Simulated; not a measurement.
C4H5B, SMILES `B1C=CC=C1` (excited triplet) (charge 0, multiplicity 3). This triplet is an excited state, 1.04 eV above the relaxed singlet at the level frozen-core SC-NEVPT2@CASSCF(2e,2o)/cc-pVTZ.

Z-matrix (Å, degrees):
```
C
H 1 1.0822
C 1 1.3870 2 124.09
H 3 1.0822 1 124.09 2 0.00
C 3 1.4362 4 125.19 1 -180.00
H 5 1.0827 3 121.13 4 0.00
C 1 1.4362 2 125.19 3 -180.00
H 7 1.0827 1 121.13 2 -0.01
B 7 1.5404 8 130.85 1 179.99
H 9 1.1876 7 128.74 8 0.01
```
Charge 0, spin multiplicity 3.

Question: Give the natural occupations of the active orbitals, the CASSCF energy and the corrected energy for frozen-core SC-NEVPT2@CASSCF(6e,6o)/cc-pVTZ // B3LYP-D3(BJ)/def2-TZVP.

Answer: 
```yaml
natural_occupations: 1.98, 1.93, 1.01, 0.99, 0.07, 0.02
CASSCF energy: -179.0992 Ha
corrected_energy: -179.7356 Ha
```
